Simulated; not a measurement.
Computed with an electronic-structure code on PBE0-D4/def2-TZVP structures; ΔE is electronic, products minus reactants. CCSD(T)/CBS is the MP2 limit (def2-TZVPP, def2-QZVPP) plus CCSD(T) − MP2 in def2-TZVPP, frozen cores. Functionals use def2-TZVPP. For Mg outer-core shells are correlated without core-valence functions, which leaves a few kJ/mol of doubt a bond. One conformer a species, not always the lowest.

`C[CH](C)[Mg][NH2]` + `NN([SiH3])[SiH3]` → `[NH2][Mg][N]([SiH3])[SiH3]` + `CC(C)N`  (formal exchange of groups at a Mg–C bond)

`C[CH](C)[Mg][NH2]`:

Cartesian coordinates in Å:
```
C 1.295 0.192 1.227
C 0.057 0.614 0.439
C 0.438 1.619 -0.646
Mg -1.040 -1.029 -0.308
N -2.020 -2.505 -0.977
H 1.832 1.062 1.635
H 1.055 -0.459 2.074
H 2.015 -0.348 0.602
H -0.620 1.125 1.138
H -0.432 2.019 -1.177
H 0.980 2.481 -0.228
H 1.100 1.178 -1.400
H -2.619 -2.511 -1.789
H -2.042 -3.437 -0.590
```

`NN([SiH3])[SiH3]`:

```xyz
12

N    -0.079    1.295    0.913
N     0.034    0.130    0.086
Si   -1.419   -0.717   -0.306
Si    1.689   -0.146   -0.331
H    -0.676    1.981    0.463
H    -0.494    1.046    1.805
H    -1.079   -1.881   -1.162
H    -2.367    0.187   -1.018
H    -2.102   -1.173    0.938
H     2.520   -0.366    0.882
H     2.253    1.007   -1.083
H     1.721   -1.363   -1.186
```

`[NH2][Mg][N]([SiH3])[SiH3]`:

Cartesian coordinates in Å:
```
N 2.602 -1.173 1.549
Mg 1.098 -0.496 0.654
N -0.444 0.200 -0.265
Si -0.253 0.546 -1.925
Si -1.858 0.405 0.669
H 3.494 -1.398 1.135
H 2.669 -1.379 2.534
H -0.458 1.983 -2.270
H -1.145 -0.252 -2.815
H 1.162 0.199 -2.286
H -1.528 -0.034 2.066
H -3.012 -0.419 0.207
H -2.329 1.818 0.748
```

`CC(C)N`:

Cartesian coordinates in Å:
```
C 0.794 -0.198 1.122
C -0.035 -0.329 -0.142
C -1.277 0.540 -0.083
N 0.776 0.084 -1.282
H 1.687 -0.829 1.075
H 1.119 0.837 1.252
H 0.219 -0.499 2.000
H -0.362 -1.380 -0.224
H -1.910 0.260 0.762
H -1.873 0.441 -0.995
H -0.994 1.591 0.023
H 1.601 -0.498 -1.362
H 0.255 -0.018 -2.145
```

| level | ΔE (kJ/mol) |
| --- | --- |
| LDA (SPW92) | -241.7 |
| ωB97X-V | -255.7 |

(1) What does CCSD(T)/CBS give? (An estimate is asked.)

Largest T1 diagnostic among the species: 0.011.

## Answers

(1) Computed: -268.3 kJ/mol. The listed levels differ from it by 26.6, 12.6 kJ/mol.

Leaving LDA and LC-ωPBE aside and taking each functional with its dispersion term where it has one, the values, not all of them listed here, spread over 29.9 kJ/mol, from r2SCAN0-D4 to BLYP-D4. LDA lies −3.6 kJ/mol from PBE without D4. From BLYP to BHLYP (50 % exact exchange), in def2-TZVPP and without D4, ΔE moves by −26.3 kJ/mol. At CCSD(T), def2-SVP lies +9.6 kJ/mol from the extrapolated value and def2-TZVPP +4.7 kJ/mol.

CCSD(T)/CBS has its own doubt, a few kJ/mol and more with outer-core shells, so smaller differences from it don't rank the levels.

Wall times of runs on species here (12 to 14 atoms): BLYP-D4/def2-TZVPP single point (4 runs), 1.1 to 14 s each on 2 to 4 threads; PBE0-D4/def2-TZVPP single point (4 runs), 1.4 to 23 s each on 2 to 4 threads; CCSD(T)/def2-SVP single point (4 runs), 2.5 to 29 s each on 2 to 4 threads; wB97X-V/def2-TZVPP single point (4 runs), 3.6 to 42 s each on 2 to 4 threads; PBE0-D4/def2-TZVP relaxation (4 runs), 12 to 34 s each on 2 to 4 threads, plus one NVIDIA H100 GPU for one of the runs; PBE0-D4/def2-TZVP vibrational analysis (4 runs), 91 s to 4.4 min each on 2 to 4 threads, plus one NVIDIA H100 GPU for one of the runs. They ran on various AMD EPYC, Arm Neoverse and Intel Xeon processors (where recorded). Some hosts and some GPUs were shared, and the program was a development build.
